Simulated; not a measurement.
Reactions of CH6BBrGe, SMILES `B[CH]([GeH3])Br`.

Isolated molecules relaxed with PBE0-D4/def2-TZVP; ΔE leaves out vibrations. CBS: MP2 limit from def2 TZ/QZ plus the TZ coupled-cluster correction, frozen cores. This one scheme is used for every species. DFT in def2-TZVPP. For Br, Ge outer-core shells are correlated without core-valence functions, which leaves a few kJ/mol of doubt a bond. Scalar relativity is left out up to krypton. Each species was taken in one conformer, which may not be the lowest. Close contacts that the SMILES don't draw, and that count in the energies: Br···B 2.32 Å in `BCBr`.

```
                                                     reaction  r2SCAN-D4 (kJ/mol)  ωB97X-V (kJ/mol)  PBE-D4 (kJ/mol)  CCSD(T)/CBS(def2) (kJ/mol)
           `B[CH]([GeH3])Br` + `CSS` → `CS[S][GeH3]` + `BCBr`                 -68               -60              -70                         -61
 `B[CH]([GeH3])Br` + `O[SiH2]S` → `O[SiH2][S][GeH3]` + `BCBr`                 -67               -61              -68                         -61
       `B[CH]([GeH3])Br` + `CC=N` → `C/C=[N]\[GeH3]` + `BCBr`                 -10                -5              -10                          -5
`B[CH]([GeH3])Br` + `[SH][GeH3]` → `[GeH3][S][GeH3]` + `BCBr`                 -70               -63              -71                         -65
             `B[CH]([GeH3])Br` + SiH₄ → `BC([SiH3])Br` + GeH₄                 -11               -10              -10                          -6
     `B[CH]([GeH3])Br` + `NB(O)F` → `NB(F)[O][GeH3]` + `BCBr`                 -54               -54              -48                         -48
```

Largest T1 diagnostic: 0.013, for `C/C=[N]\[GeH3]`.

Wall-clock times of runs on species here (5 to 11 atoms): PBE-D4/def2-TZVPP single point (15 runs), 0.6 to 3.9 s each; r2SCAN-D4/def2-TZVPP single point (15 runs), 1.2 to 7.5 s each; PBE0-D4/def2-TZVP relaxation (15 runs), 2 s to 2.1 min each; CCSD(T)/def2-TZVPP single point (15 runs), 1 s to 4.2 min each. They ran on 2 to 4 threads of various AMD EPYC, Arm Neoverse and Intel Xeon processors (where recorded). Some hosts were shared, so the times are rough. The program was a development build.
